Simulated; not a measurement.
All-electron atom: Am91+ in [He] 2s2 (the NIST ground configuration).

All-electron calculation, scalar-relativistic Kohn-Sham, exchange-only LDA, spin-polarised, spherical densities, point nucleus. Program: a radial shooting solver on a logarithmic mesh with Libxc functionals.

Energy parts (hartree):
| part | energy |
|---|---|
| total | -13010.1223 |
| kinetic | 17746.4010 |
| electron-nucleus | -30951.6395 |
| Hartree | 281.8320 |
| exchange | -86.7158 |

Orbitals (lengths in bohr, moments of r in powers of bohr):
1s: occ. 2; eigenvalue (hartree) -5091.463; <r^2> 0.0002365
2s: occ. 2; eigenvalue (hartree) -1287.135; <r^2> 0.003307

The highest occupied level is 2s at -35025 eV. For comparison, the ionisation energy in NIST's Atomic Spectra Database is 35100 eV (theoretical). In exact Kohn-Sham theory the highest level is minus the ionisation energy; the functional's error, spin-orbit coupling or QED terms that a run lacks, the filling of open shells and the uncertainty of a tabulated value can all part the two.

Beside tabulated values, note that scalar-relativistic runs lack spin-orbit coupling.

Cost: the run behind this took 0.04 s of wall time on one thread (processor not recorded).
